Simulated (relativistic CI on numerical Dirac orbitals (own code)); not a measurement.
## Crystal-field levels of Th³⁺, 5f

Calculated by Dirac-Coulomb-Breit CI, separate exchange-only KLI orbitals for each configuration, model QED (radiative potential, 1s self-energy scaled to tabulated hydrogen-like ionisation energies), one configuration in a parametric crystal field, unscaled Slater integrals (own radial code).

Field parameters in Wybourne normalisation; cubic f-shell fields have B⁴₄ = √(5/14) B⁴₀ and B⁶₄ = −√(7/2) B⁶₀. The field is a parameter set, without covalency.

S and J are read from ⟨S²⟩ = S(S + 1) and ⟨J²⟩ = J(J + 1) of each level; they are not fictitious spins.

Oh, B40 = -6650, B60 = 1360 cm⁻¹, the lowest 5 levels:

```csv
E (cm⁻¹),Degeneracy,Irrep,S,J
0.0,4,Γ8,0.50,2.51
1367,2,Γ7,0.50,2.62
3606,2,Γ6,0.50,3.50
4102,4,Γ8,0.50,3.49
6806,2,Γ7,0.50,3.41
```

D4h, B20 = 3280, B40 = -2410, B44 = -2280, B60 = -940, B64 = -2260 cm⁻¹, the lowest 7 levels:

```json
{"E (cm⁻¹)": "0.0", "Degeneracy": "2", "Irrep": "Γ7", "S": "0.50", "J": "2.51"}
{"E (cm⁻¹)": "1524", "Degeneracy": "2", "Irrep": "Γ7", "S": "0.50", "J": "2.59"}
{"E (cm⁻¹)": "1687", "Degeneracy": "2", "Irrep": "Γ6", "S": "0.50", "J": "2.51"}
{"E (cm⁻¹)": "3720", "Degeneracy": "2", "Irrep": "Γ6", "S": "0.50", "J": "3.50"}
{"E (cm⁻¹)": "5040", "Degeneracy": "2", "Irrep": "Γ7", "S": "0.50", "J": "3.45"}
{"E (cm⁻¹)": "5485", "Degeneracy": "2", "Irrep": "Γ6", "S": "0.50", "J": "3.50"}
{"E (cm⁻¹)": "6187", "Degeneracy": "2", "Irrep": "Γ7", "S": "0.50", "J": "3.48"}
```

Principal g values of the ground doublet: 0.75, 0.75, 3.94.

C2v, B20 = 1430, B22 = -310, B40 = 110, B42 = -1070, B44 = -1290, B60 = -1280, B62 = 80, B64 = -1210, B66 = 680 cm⁻¹, the lowest 7 levels:

```
E (cm⁻¹)  Degeneracy     S     J
     0.0           2  0.50  2.51
     460           2  0.50  2.52
     983           2  0.50  2.51
    3826           2  0.50  3.49
    4165           2  0.50  3.48
    4603           2  0.50  3.50
    4992           2  0.50  3.50
```

Principal g values of the ground doublet: 1.26, 1.49, 3.15.

The next free-ion level lies 3835 cm⁻¹ above the lowest; the field splits the ground level into components whose J stays near 5/2 as long as their spread is small against that gap.

Levels of this model without a field, named by their leading LS term: ²F°5/2 0, ²F°7/2 3835 cm⁻¹.
